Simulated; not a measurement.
Correlation energies from several functionals, in hartree. Species: Ni16+ [Ne] 3s2; Tl3+ [Xe] 4f14 5d10. Method: non-relativistic Kohn-Sham, exchange-only B88, spin-polarised, spherical densities, point nucleus; computed with a radial shooting solver on a logarithmic mesh with Libxc functionals. Every spin shell is full or empty, so the densities are truly spherical. Functionals are evaluated on that one density, not self-consistently.

functional     Ni16+     Tl3+
PW92         -1.2644  -8.3059
PZ           -1.2651  -8.3127
LYP         -0.57861  -4.3061
P86         -0.63700  -5.4867
PW91        -0.56822  -5.2487
AM05         -1.1420  -7.8338
OP (B88)    -0.56507  -4.2385
revTPSS     -0.49938  -4.9274
B95         -0.69030  -6.0827

Of two timed runs behind this, the shorter needed 0.11 s of wall time and the longer 0.29 s, on one thread (processor not recorded).
